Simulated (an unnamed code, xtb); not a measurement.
One start, two levels: CH6F2Si2 (intended: SMILES F[SiH2][C@H](F)[SiH3]), torsions set: F1-Si2-C3-Si5 = -60 deg, Si2-C3-Si5-H9 = 180 deg.

```xyz
11

F     -0.3196     0.3891    -2.3306
Si    -0.7655     1.0501    -0.8443
C      0.4345     0.4990     0.4770
F      1.7065     0.9292     0.1524
Si     0.4210    -1.3642     0.6052
H     -2.1221     0.6037    -0.4943
H     -0.7445     2.5172    -0.9379
H      0.1344     0.9361     1.4513
H      1.3680    -1.7877     1.6471
H     -0.9309    -1.8227     0.9580
H      0.8183    -1.9499    -0.6839
```
Charge 0, spin multiplicity 1.

With GFN2-xTB as run in xtb the first stationary point (minimum) lies 5.98 kcal/mol below the start; the intended bonds are there; point group C1.

Problem. What does PBE0/def2-TZVP, restricted (unnamed code) give from the same start?

Solution. The same connectivity: the first stationary point (minimum) lies 4.59 kcal/mol below the start; the intended bonds are there; point group C1.
Distances (Å): F1–Si2 1.600, Si2–C3 1.880, Si2–H6 1.484, Si2–H7 1.481, C3–F4 1.406, C3–Si5 1.900, C3–H8 1.101, Si5–H9 1.484, Si5–H10 1.487, Si5–H11 1.482; angles (°): F1–Si2–C3 110.2, F1–Si2–H6 108.0, F1–Si2–H7 107.9, C3–Si2–H6 108.3, C3–Si2–H7 110.5, H6–Si2–H7 111.9, Si2–C3–F4 110.1, Si2–C3–Si5 115.8, Si2–C3–H8 106.6, F4–C3–Si5 108.8, F4–C3–H8 107.5, Si5–C3–H8 107.7, C3–Si5–H9 109.4, C3–Si5–H10 107.6 (the first ones only).  Bonds are judged by distance (1.2 times the sum of covalent radii, 1.32 for bridging hydrogen, 1.5 where pieces are held stiffly; atoms across a flat four-ring of two O, N, S or halogen bridges, and doubly bridged s-block atoms, are not joined).
